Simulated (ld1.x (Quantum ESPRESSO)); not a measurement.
## Debugging a pseudopotential input (erbium, ld1.x (Quantum ESPRESSO) 7.5)

Command:

```bash
ld1.x < Er.in > Er.out
```

Input:

```
&input
   title='Er', zed=68., rel=2, dft='PBESOL', iswitch=3,
   config='[Xe] 4f12 5d0 6s1 6p0', rel_dist='average',
   nld=7, rlderiv=4.30, eminld=-3.0, emaxld=5.0, deld=0.02
 /
 &inputp
   pseudotype=3, lpaw=.true., tm=.true., lloc=-1, rcloc=3.75,
   nlcc=.true., new_core_ps=.true., rcore=1.40,
   which_augfun='PSQ', rmatch_augfun_nc=.true.,
   file_pseudopw='Er.UPF', file_wfcaegen='ae.wfc', file_wfcncgen='nc.wfc', file_beta='beta', file_chi='chi', file_wfcusgen='us.wfc'
 /
8
6S  1  0   1.00   0.00  2.70  3.25  0.0
6S  1  0   0.00   3.05  2.70  3.25  0.0
6P  2  1   0.00   0.00  2.30  3.25  0.0
6P  2  1   0.00   0.05  3.25  2.30  0.0
5D  3  2   0.00   0.00  2.90  3.95  0.0
5D  3  2   0.00   0.20  2.90  3.95  0.0
4F  4  3  12.00   0.00  1.05  1.45  0.0
4F  4  3   0.00  -0.35  1.05  1.45  0.0
 &test
   configts(1)='4f12 5d0 6s1 6p0'
 /
```

Output:

```
Program LD1 v.7.5

 %%%%%%%%%%%%%%%%%%%%%%%%%%%%%%%%%%%%%%%%%%%%%%%%%%%%%%%%%%%%%%%%%%%%%%%%%%%%%%
     Error in routine read_psconfig (1):
     rcut or rcutus is wrong
 %%%%%%%%%%%%%%%%%%%%%%%%%%%%%%%%%%%%%%%%%%%%%%%%%%%%%%%%%%%%%%%%%%%%%%%%%%%%%%

     stopping ...
```

Task: This input was made by a single change from one that runs to its end. What was changed?

Result: The change: rcut and rcutus of 6P swapped. The program refuses the input: "read_psconfig: rcut or rcutus is wrong".
